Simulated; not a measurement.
The gold ion Au+, configuration [Kr] 4d10 4f14 5s1.5 5p6 5d10 6s0.5 (fractional occupations, a model configuration). Calculated with a radial shooting solver on a logarithmic mesh with Libxc functionals: scalar-relativistic Kohn-Sham, PW91, spin-polarised, spherical densities, finite nucleus; open shells are filled with parallel spins first (spin-orbit coupling, left out, can overturn this in heavy ions); Fermi nuclear charge, rms radius 5.4371 fm.

Unscreened Slater integrals over Kohn-Sham orbitals (hartree). They are taken over the spin-up orbitals. Empty in this configuration: 6p.

integral,value
"F0(6s,6s)",0.34843
"F0(6s,5d)",0.41262
"G2(6s,5d)",0.099928
"F0(6s,5p)",0.43532
"G1(6s,5p)",0.030476
"F0(6s,4f)",0.45892
"G3(6s,4f)",0.011545
"F0(6s,6p)",0.28739
"G1(6s,6p)",0.16826
"F0(5d,5d)",0.59278
"F2(5d,5d)",0.30297
"F4(5d,5d)",0.19923
"F0(5d,5p)",0.68562
"F2(5d,5p)",0.33331
"G1(5d,5p)",0.39807
"G3(5d,5p)",0.24566
"F0(5d,4f)",0.77679
"F2(5d,4f)",0.17598
"F4(5d,4f)",0.081100
"G1(5d,4f)",0.055599
"G3(5d,4f)",0.052879
"G5(5d,4f)",0.042456
"F0(5d,6p)",0.31533
"F2(5d,6p)",0.093789
"G1(5d,6p)",0.045240
"G3(5d,6p)",0.034749
"F0(5p,5p)",0.84370
"F2(5p,5p)",0.45419
"F0(5p,4f)",1.0411
"F2(5p,4f)",0.32275
"G2(5p,4f)",0.12133
"G4(5p,4f)",0.10311
"F0(5p,6p)",0.32500
"F2(5p,6p)",0.062186
"G0(5p,6p)",0.010022
"G2(5p,6p)",0.013305
"F0(4f,4f)",1.8365
"F2(4f,4f)",0.91288
"F4(4f,4f)",0.58148
"F6(4f,4f)",0.42092
"F0(4f,6p)",0.33596
"F2(4f,6p)",0.026343
"G2(4f,6p)",0.0057438
"G4(4f,6p)",0.0053144
"F0(6p,6p)",0.25282
"F2(6p,6p)",0.13498

The run behind this took 0.24 s (wall time) on one thread (processor not recorded).
